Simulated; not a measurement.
The numbers below are computed, except where a source is named.
Trend from K3+ to Fr3+: ionisation energy by Delta-SCF between NIST ground configurations, and size. Level of theory: scalar-relativistic Kohn-Sham, PBE, spin-polarised, spherical densities, finite nucleus; open shells are filled with parallel spins first (spin-orbit coupling, left out, can overturn this in heavy ions); Fermi nuclear charge, rms radius of each element as measured or else 0.836 A^(1/3) + 0.57 fm (a radial shooting solver on a logarithmic mesh with Libxc functionals).

species,configuration,IE (eV),NIST (eV),kind,-e(HOMO) (eV),outermost,<r> outermost (bohr)
K3+,[Ne] 3s2 3p4,60.670,60.92,semi-emp.,53.149 (3p),3p,1.30
Rb3+,[Ar] 3d10 4s2 4p4,51.733,52.2,semi-emp.,45.446 (4p),4p,1.58
Cs3+,[Kr] 4d10 5s2 5p4,43.743,43,theory,38.521 (5p),5p,1.92
Fr3+,[Hg] 6p4,40.764,39,theory,35.901 (6p),6p,2.08

Reference values: NIST Atomic Spectra Database (exp. = measured, semi-emp. = semi-empirical, theory = theoretical value adopted there). Open shells are spherical and high-spin; term and fine-structure splittings are not resolved. Spin-orbit splitting is averaged out at the scalar-relativistic level.

Timing: 8 timed runs behind this needed 0.1 to 0.28 s of wall time each (median 0.17 s), on one thread (processor not recorded).
